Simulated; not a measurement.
Steps of a relaxation of `O[SiH](F)C[SiH3]` with RKS PBE0-D4/def2-TZVP.

```sh
$ dft run in.yaml --threads 4 --pin off --events-out ev --progress --plain --max-ram 10444MiB
```

```yaml
crystal:
  periodic: [false, false, false]
  atoms:
    - {symbol: O, position_ang: [-2.423773, 1.181365, -0.582106]}
    - {symbol: Si, position_ang: [-1.364480, 0.009942, -0.047757]}
    - {symbol: F, position_ang: [-1.381585, -0.043282, 1.597075]}
    - {symbol: C, position_ang: [0.418868, 0.303835, -0.538557]}
    - {symbol: Si, position_ang: [1.673049, -0.730025, 0.446437]}
    - {symbol: H, position_ang: [-2.189100, 2.103989, -0.380844]}
    - {symbol: H, position_ang: [-1.910278, -1.279698, -0.563543]}
    - {symbol: H, position_ang: [0.524464, 0.077371, -1.621996]}
    - {symbol: H, position_ang: [0.677818, 1.377699, -0.408402]}
    - {symbol: H, position_ang: [3.025370, -0.685115, -0.215029]}
    - {symbol: H, position_ang: [1.225230, -2.166564, 0.500853]}
    - {symbol: H, position_ang: [1.801417, -0.204618, 1.847769]}
basis:
  gaussian: {orbitals: def2-TZVP}
hamiltonian: {xc: pbe0, dispersion: d4}
relax: {f_tol: 0.005, max_steps: 150}
```

Positions (Å) and forces (eV/Å) along the path, 10 of 15 steps:

```xyz
12
step=1 energy=-21664.1738 eV
O    -2.424    1.181   -0.582    0.846   -0.058    0.504
Si   -1.364    0.010   -0.048   -0.300    0.443    0.674
F    -1.382   -0.043    1.597   -0.041    0.057   -1.303
C     0.419    0.304   -0.539    0.008    0.163   -0.121
Si    1.673   -0.730    0.446   -0.008   -0.033   -0.036
H    -2.189    2.104   -0.381   -0.180   -0.661   -0.144
H    -1.910   -1.280   -0.564    0.110    0.277    0.153
H     0.524    0.077   -1.622   -0.058    0.095    0.510
H     0.678    1.378   -0.408   -0.129   -0.497   -0.052
H     3.025   -0.685   -0.215   -0.301    0.007    0.135
H     1.225   -2.167    0.501    0.091    0.310   -0.010
H     1.801   -0.205    1.848   -0.039   -0.103   -0.311
12
step=2 energy=-21664.2373 eV
O    -2.401    1.169   -0.586    0.475   -0.217    0.263
Si   -1.353    0.011   -0.046   -0.244    0.323    0.533
F    -1.388   -0.032    1.581   -0.006    0.036   -0.805
C     0.419    0.305   -0.528   -0.037   -0.006   -0.010
Si    1.665   -0.732    0.439   -0.049    0.059   -0.052
H    -2.176    2.083   -0.385   -0.087   -0.152   -0.061
H    -1.896   -1.271   -0.545    0.046    0.050    0.032
H     0.521    0.085   -1.601   -0.020    0.031    0.139
H     0.674    1.367   -0.394   -0.034   -0.151   -0.006
H     3.002   -0.678   -0.221   -0.069   -0.008    0.035
H     1.220   -2.154    0.493    0.025    0.072   -0.005
H     1.791   -0.208    1.826    0.001   -0.036   -0.061
12
step=4 energy=-21664.2594 eV
O    -2.375    1.151   -0.597   -0.051   -0.146   -0.041
Si   -1.349    0.016   -0.024    0.008    0.184    0.021
F    -1.399    0.021    1.577   -0.012   -0.026    0.014
C     0.414    0.310   -0.508    0.026   -0.069   -0.017
Si    1.662   -0.740    0.425    0.004    0.044   -0.002
H    -2.194    2.078   -0.446    0.037    0.053    0.024
H    -1.871   -1.280   -0.493   -0.015   -0.017   -0.010
H     0.508    0.106   -1.580   -0.008   -0.002   -0.016
H     0.670    1.365   -0.363    0.002   -0.001    0.025
H     2.997   -0.663   -0.226    0.006   -0.003   -0.005
H     1.232   -2.163    0.446   -0.011   -0.011   -0.011
H     1.781   -0.256    1.822    0.014   -0.007    0.019
12
step=5 energy=-21664.2610 eV
O    -2.382    1.143   -0.609   -0.018   -0.005   -0.025
Si   -1.349    0.027   -0.017    0.001    0.023   -0.001
F    -1.414    0.039    1.584    0.013    0.006   -0.010
C     0.417    0.310   -0.499   -0.001    0.020    0.027
Si    1.668   -0.743    0.425   -0.011   -0.014   -0.020
H    -2.216    2.075   -0.468    0.020   -0.024    0.012
H    -1.863   -1.275   -0.481   -0.007   -0.009    0.003
H     0.508    0.110   -1.573   -0.010    0.000    0.002
H     0.677    1.364   -0.350    0.007    0.002    0.004
H     3.000   -0.663   -0.233   -0.001    0.002    0.002
H     1.232   -2.165    0.428    0.009   -0.001    0.006
H     1.799   -0.276    1.828   -0.002   -0.001   -0.002
12
step=9 energy=-21664.2636 eV
O    -2.393    1.090   -0.678    0.018    0.015    0.023
Si   -1.347    0.046    0.018   -0.033   -0.011    0.040
F    -1.431    0.179    1.613   -0.002    0.003   -0.065
C     0.418    0.335   -0.459    0.013   -0.003   -0.026
Si    1.671   -0.770    0.399   -0.006   -0.003    0.013
H    -2.241    2.032   -0.595   -0.001   -0.033   -0.002
H    -1.831   -1.300   -0.353    0.015    0.031    0.011
H     0.498    0.182   -1.542    0.002    0.006    0.019
H     0.690    1.379   -0.262   -0.009   -0.015    0.001
H     3.004   -0.640   -0.250   -0.004    0.002    0.010
H     1.245   -2.194    0.313    0.002    0.016   -0.002
H     1.793   -0.393    1.831    0.005   -0.008   -0.022
12
step=10 energy=-21664.2639 eV
O    -2.394    1.087   -0.679   -0.001    0.000    0.000
Si   -1.347    0.046    0.020    0.003    0.000   -0.007
F    -1.432    0.190    1.613    0.001    0.001    0.007
C     0.418    0.335   -0.459   -0.006   -0.004    0.002
Si    1.671   -0.771    0.397    0.000    0.000   -0.005
H    -2.238    2.029   -0.603    0.000    0.001   -0.002
H    -1.830   -1.301   -0.342    0.000    0.000    0.001
H     0.498    0.185   -1.541    0.002    0.002    0.001
H     0.687    1.378   -0.258    0.002    0.000   -0.001
H     3.005   -0.635   -0.246    0.001    0.001    0.002
H     1.248   -2.194    0.301    0.000   -0.001   -0.001
H     1.791   -0.403    1.831   -0.001    0.001    0.002
12
step=11 energy=-21664.2641 eV
O    -2.395    1.079   -0.687    0.007   -0.002    0.005
Si   -1.347    0.049    0.027   -0.002    0.006   -0.007
F    -1.433    0.213    1.617    0.001   -0.001    0.004
C     0.418    0.337   -0.454   -0.003   -0.003    0.001
Si    1.672   -0.775    0.393   -0.004    0.000   -0.001
H    -2.240    2.022   -0.623   -0.002   -0.002   -0.003
H    -1.826   -1.303   -0.319   -0.001    0.000    0.000
H     0.497    0.194   -1.538    0.000    0.001   -0.001
H     0.688    1.379   -0.247    0.002    0.001   -0.001
H     3.007   -0.628   -0.244    0.000    0.002    0.002
H     1.252   -2.198    0.278    0.002    0.001    0.000
H     1.784   -0.424    1.831    0.001   -0.002    0.000
12
step=12 energy=-21664.2641 eV
O    -2.397    1.069   -0.696    0.014    0.003    0.009
Si   -1.347    0.054    0.035   -0.014    0.009    0.002
F    -1.433    0.245    1.623    0.002   -0.004   -0.010
C     0.417    0.339   -0.450   -0.004   -0.001    0.005
Si    1.671   -0.780    0.388    0.006   -0.005   -0.002
H    -2.242    2.013   -0.649   -0.005   -0.009   -0.004
H    -1.824   -1.305   -0.288    0.002    0.003    0.001
H     0.495    0.202   -1.534    0.001   -0.003    0.001
H     0.690    1.379   -0.237    0.000   -0.001   -0.001
H     3.010   -0.613   -0.237   -0.001    0.000    0.004
H     1.262   -2.204    0.245    0.000    0.007    0.000
H     1.773   -0.454    1.833   -0.002    0.000   -0.007
12
step=14 energy=-21664.2642 eV
O    -2.398    1.069   -0.695    0.008    0.001    0.005
Si   -1.347    0.056    0.038   -0.003    0.000    0.000
F    -1.430    0.252    1.625    0.000   -0.001   -0.002
C     0.416    0.337   -0.450    0.002    0.001   -0.001
Si    1.672   -0.781    0.386   -0.001    0.001    0.001
H    -2.240    2.013   -0.655   -0.003   -0.002   -0.002
H    -1.826   -1.304   -0.278   -0.001    0.001    0.000
H     0.492    0.198   -1.534   -0.001    0.000   -0.001
H     0.691    1.377   -0.240    0.000    0.000   -0.001
H     3.014   -0.603   -0.229   -0.001    0.001    0.000
H     1.270   -2.205    0.231    0.000    0.000    0.001
H     1.763   -0.464    1.834    0.000   -0.002    0.000
12
step=15 energy=-21664.2642 eV
O    -2.397    1.070   -0.694    0.001    0.001    0.001
Si   -1.347    0.056    0.039    0.000   -0.001   -0.002
F    -1.429    0.253    1.626   -0.001    0.000    0.003
C     0.416    0.336   -0.451    0.000   -0.001    0.000
Si    1.672   -0.781    0.386    0.000    0.001   -0.001
H    -2.239    2.014   -0.656   -0.001    0.001   -0.001
H    -1.828   -1.303   -0.277    0.000   -0.001    0.000
H     0.491    0.195   -1.535    0.000    0.000    0.001
H     0.691    1.377   -0.243   -0.001    0.000    0.000
H     3.014   -0.598   -0.226    0.001   -0.001    0.000
H     1.273   -2.206    0.229    0.000   -0.001   -0.002
H     1.760   -0.467    1.835    0.000    0.002    0.001
```

Hardware: 4 threads of an Arm Neoverse V1 on a shared host. Wall time 72 s, peak host memory 0.57 GiB.
